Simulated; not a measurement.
Reactions of C₃H₉BSi, SMILES `C=CB(C)[SiH3]`.

Isolated molecules relaxed with PBE0-D4/def2-TZVP; ΔE leaves out vibrations. CBS: MP2 limit from def2 TZ/QZ plus the TZ coupled-cluster correction, frozen cores. This one scheme is used for every species. For Ga outer-core shells are correlated without core-valence functions, which leaves a few kJ/mol of doubt a bond. Scalar relativity is left out up to krypton. Each species was taken in one conformer, which may not be the lowest.

Q: Order these by ΔE at CCSD(T)/CBS, lowest first. (Estimate.)
A. `C=CB(C)[SiH3]` → `C=C([SiH3])BC`
B. `C=CB(C)[SiH3]` + H–F → `CB(F)[SiH3]` + ethylene
C. `C=CB(C)[SiH3]` → `C=CBC[SiH3]`
D. `C=CB(C)[SiH3]` + `OC(F)Cl` → `OC(F)[SiH3]` + `C=CB(C)Cl`
E. `C=CB(C)[SiH3]` + `[F][GaH2]` → `C=C[B](C)[GaH][F]` + SiH₄

A: D (-33.1 kcal/mol), B (-28.0 kcal/mol), C (-7.4 kcal/mol), A (-5.3 kcal/mol), E (-3.0 kcal/mol).

Largest T1 diagnostic: 0.014, for `[F][GaH2]`.

Wall times of runs on species here: PBE0-D4/def2-TZVP vibrational analysis (9 runs), 1.2 s to 2.4 min each. They ran on 2 to 4 threads of various AMD EPYC and Arm Neoverse processors (where recorded), plus one NVIDIA H100 GPU for one of the runs. Some shared hosts and GPUs; development build.
